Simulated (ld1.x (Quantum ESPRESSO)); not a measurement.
# Plane-wave convergence, RRKJ potential for Ag

| Item | Value |
| --- | --- |
| Element | silver |
| Generator | ld1.x (Quantum ESPRESSO) 7.5 |
| Type | norm-conserving RRKJ (Kleinman–Bylander form) |
| Functional | PBE |
| Relativity | fully relativistic |
| Frozen core | [Kr] |
| Valence charge | 11 |
| Reference configuration | 4d10 5s0.5 5p0.5 |
| Partial waves | 5s (bound): rc 2.30 bohr; 5p (bound): rc 3.85 bohr; 4d (bound): rc 1.65 bohr |
| Local potential | the d channel |
| Core correction | a·sin(br)/r model core inside 1.60 bohr |
| rho0 | 0.001 |

Open shells are filled in proportion to 2j + 1 (rel_dist='average').

The pseudo-atom Hamiltonian at the reference potential is diagonalised in spherical Bessel functions j_l(qr) that vanish at 20 bohr, with q² up to the cutoff. All-electron valence levels (Ry): 5s -0.3781, 5p1/2 -0.0999, 5p3/2 -0.0907, 4d3/2 -0.6505, 4d5/2 -0.6094.

Task: How do the lowest levels (Ry) of each channel move with the cutoff, and are there ghosts?

Result:

```csv
cutoff (Ry),s #1,s #2,p1/2 #1,p1/2 #2,p1/2 #3,p3/2 #1,p3/2 #2,d3/2 #1,d5/2 #1,d5/2 #2,f #1,f #2,Σ f·Δε (mRy)
8,-2.1862,-0.3636,-0.0998,0.0240,0.1452,-0.0906,0.0268,0.0270,0.0270,0.1028,0.0849,0.2107,6533.3
12,-4.9794,-0.3684,-0.0999,0.0240,0.1451,-0.0906,0.0267,0.0182,0.0182,0.0734,0.0849,0.2107,6442.9
18,-7.4280,-0.3747,-0.4955,-0.0999,0.0241,-0.9092,-0.0906,-0.1152,-0.1152,0.0377,0.0849,0.2106,5105.7
25,-8.4030,-0.3773,-1.5376,-0.0999,0.0240,-1.9724,-0.0906,-0.3043,-0.3043,0.0344,0.0849,0.2106,3213.4
35,-8.9023,-0.3781,-2.1484,-0.0999,0.0240,-2.5766,-0.0906,-0.5196,-0.5196,0.0332,0.0849,0.2106,1060.7
40,-8.9602,-0.3781,-2.2384,-0.0999,0.0240,-2.6637,-0.0906,-0.5760,-0.5760,0.0330,0.0849,0.2106,496.8
50,-8.9796,-0.3781,-2.3369,-0.0999,0.0240,-2.7572,-0.0906,-0.6161,-0.6161,0.0329,0.0849,0.2106,95.8
60,-8.9802,-0.3782,-2.3546,-0.0999,0.0240,-2.7735,-0.0906,-0.6240,-0.6240,0.0329,0.0849,0.2106,16.1
80,-8.9810,-0.3782,-2.3572,-0.0999,0.0240,-2.7757,-0.0906,-0.6255,-0.6255,0.0328,0.0849,0.2106,1.3
100,-8.9820,-0.3782,-2.3577,-0.0999,0.0240,-2.7762,-0.0906,-0.6256,-0.6256,0.0328,0.0849,0.2106,0.8
120,-8.9823,-0.3782,-2.3580,-0.0999,0.0240,-2.7765,-0.0906,-0.6256,-0.6256,0.0328,0.0849,0.2106,0.2
400,-8.9823,-0.3782,-2.3581,-0.0999,0.0240,-2.7765,-0.0906,-0.6256,-0.6256,0.0328,0.0849,0.2106,0.0
```

Result: ghost states, extra bound levels that the all-electron valence spectrum of the same l lacks: s at -122.2 eV, p3/2 at -37.8 eV, p1/2 at -32.1 eV (a true bound ghost makes a file unfit for plane-wave use); 10 mRy is reached at 70 Ry and 1 mRy at 100 Ry.

Note: ghost states, extra bound levels that the all-electron valence spectrum of the same l lacks: s at -122.2 eV, p3/2 at -37.8 eV, p1/2 at -32.1 eV. A true bound ghost makes a file unfit for plane-wave use. The potential misses its own reference levels by up to 0.3 eV.

Time and hardware: the run behind this took 2.2 s (wall time) on one thread (processor not recorded).
